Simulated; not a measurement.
`NC[CH2][ZnH]` + `FC[SiH3]` → `F[CH]([SiH3])[ZnH]` + `CCN`  (formal exchange of groups at a Zn–C bond)

Computed with an electronic-structure code on PBE0-D4/def2-TZVP structures; ΔE is electronic, products minus reactants. CCSD(T)/CBS adds triple-zeta CCSD(T) − MP2 to the extrapolated MP2 energy (def2 sets, frozen cores). DFT in def2-TZVPP. B3LYP here is the variant with VWN-RPA as its local correlation; programs differ in this. Scalar relativity is left out up to krypton. One conformer a species, not always the lowest. Close contacts that the SMILES don't draw, and that count in the energies: Zn···N 2.48 Å in `NC[CH2][ZnH]`.

```csv
level,ΔE (kJ/mol),difference from CCSD(T)/CBS
PBE-D4,6.7,-4.4
revPBE-D4,6.6,-4.5
BLYP-D4,2.7,-8.4
r2SCAN-D4,9.9,-1.2
B3LYP-D4,5.7,-5.4
BLYP,-0.1,-11.2
r2SCANh,10.6,-0.5
r2SCAN0,12.0,0.9
LC-ωPBE,10.3,-0.8
RPA@PBE/def2-TZVPP,13.1,2.0
CCSD(T)/def2-SVP,20.1,9.0
MP2/def2-TZVPP,16.1,5.0
CCSD(T)/def2-TZVPP,14.2,3.1
SCS-MP2/def2-QZVPP,11.9,0.8
MP2/CBS(def2),13.0,1.9
CCSD/CBS(def2),10.3,-0.8
CCSD(T)/CBS,11.1,0
```

Task: What do rigid-rotor, harmonic-oscillator terms from PBE0-D4/def2-TZVP frequencies (298.15 K, 1 bar) make of the CCSD(T)/CBS value? (Best estimate.)

Result: Computed: ΔZPE = -1.2 kJ/mol, ΔH = +11.0 kJ/mol, ΔS = 5 J/(mol·K), ΔG = +9.4 kJ/mol.

Largest T1 diagnostic among the species: 0.015.

From BLYP to BHLYP (50 % exact exchange), in def2-TZVPP and without D4, ΔE moves by +7.9 kJ/mol. Leaving LDA and LC-ωPBE aside and taking each functional with its dispersion term where it has one, the values, not all of them listed here, spread over 11.4 kJ/mol, from BLYP-D4 to PBE-QIDH. LDA lies +9.7 kJ/mol from PBE without D4. In def2-TZVPP, CCSD(T) changes the Hartree–Fock value by +6.0 kJ/mol (the triples alone add +0.8 kJ/mol) and MP2 changes it by +7.9 kJ/mol.

CCSD(T)/CBS has its own doubt, a few kJ/mol, so smaller differences from it don't rank the levels.

Wall times of runs on species here (8 to 11 atoms): CCSD(T)/def2-SVP single point (2 runs), 1.2 s each on 2 threads; PBE0-D4/def2-TZVPP single point (4 runs), 1.2 to 4.4 s each on 2 to 4 threads; LC-wPBE/def2-TZVPP single point (3 runs), 2 to 4.5 s each on 2 to 4 threads; PBE0-D4/def2-TZVP vibrational analysis (4 runs), 47 s to 2.6 min each on 2 to 4 threads. They ran on Arm Neoverse V2 or virtual AMD Turin (where recorded). Some hosts were shared, and the program was a development build.
